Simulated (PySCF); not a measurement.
Al(H)(Me)2(PH3) (C2H10AlP), SMILES P.[CH3][AlH][CH3] (of its parts, which are bonded in the computed structure), neutral, multiplicity 1.

Geometry: B3LYP-D3(BJ)/def2-SVP.

Two levels are set side by side: TDDFT-PBE/def2-SVPD (PySCF) and TDDFT-ωB97X/def2-SVPD (PySCF). Vertical, same geometry. The lowest singlet is HOMO→LUMO 93 % with PBE and HOMO−1→LUMO+1 68 % with the other functional; states are paired by order. Differences are taken from unrounded values.

```json
[
 {"quantity": "lowest singlet excitation (eV)", "TDDFT-ωB97X": "6.89", "TDDFT-PBE": "5.03", "TDDFT-PBE minus TDDFT-ωB97X": "-1.87"},
 {"quantity": "lowest triplet excitation (TDA) (eV)", "TDDFT-ωB97X": "6.45", "TDDFT-PBE": "4.93", "TDDFT-PBE minus TDDFT-ωB97X": "-1.53"},
 {"quantity": "first bright state (f over 0.05) (eV)", "TDDFT-ωB97X": "6.89", "TDDFT-PBE": "5.26", "TDDFT-PBE minus TDDFT-ωB97X": "-1.63"},
 {"quantity": "its oscillator strength", "TDDFT-ωB97X": "0.06", "TDDFT-PBE": "0.05", "TDDFT-PBE minus TDDFT-ωB97X": "-0.01"}
]
```

A lower first singlet is the usual sign of a functional without exact exchange. Differences between two approximate levels are no errors against the true value.

Rough cost on one machine, each run with all the roots and properties that it gave: TDDFT-ωB97X against TDDFT-PBE about 8 times.
